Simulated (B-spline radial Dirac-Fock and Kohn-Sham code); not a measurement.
# Relativistic shifts of the levels of Ac⁶⁶⁺

System: Ac⁶⁶⁺ in the configuration 1s2 2s2 2p6 3s2 3p6 3d5.

Both columns are ΔSCF binding energies of the configuration average from a radial atomic solver: non-relativistic Hartree-Fock with a point nucleus, and Dirac-Fock with a finite nucleus and the Coulomb interaction alone, averaged over the two j levels with weights 2j+1.

| shell | Hartree-Fock (eV) | Dirac-Fock (eV) | shift (eV) | shift (%) |
| --- | --- | --- | --- | --- |
| 1s | 99122.2 | 112351.5 | +13229.30 | +13.35 |
| 2s | 20998.9 | 24737.3 | +3738.30 | +17.80 |
| 2p | 20459.0 | 21812.9 | +1353.90 | +6.62 |
| 3s | 8241.8 | 9336.5 | +1094.70 | +13.28 |
| 3p | 7998.5 | 8472.0 | +473.52 | +5.92 |
| 3d | 7622.8 | 7680.4 | +57.60 | +0.76 |

Relativity binds 1s, 2s, 2p, 3s, 3p, 3d more strongly, among those listed most of all 2s in relative terms.

Values without a named source are computed, but for edge energies of neutral atoms, which are taken from tables.
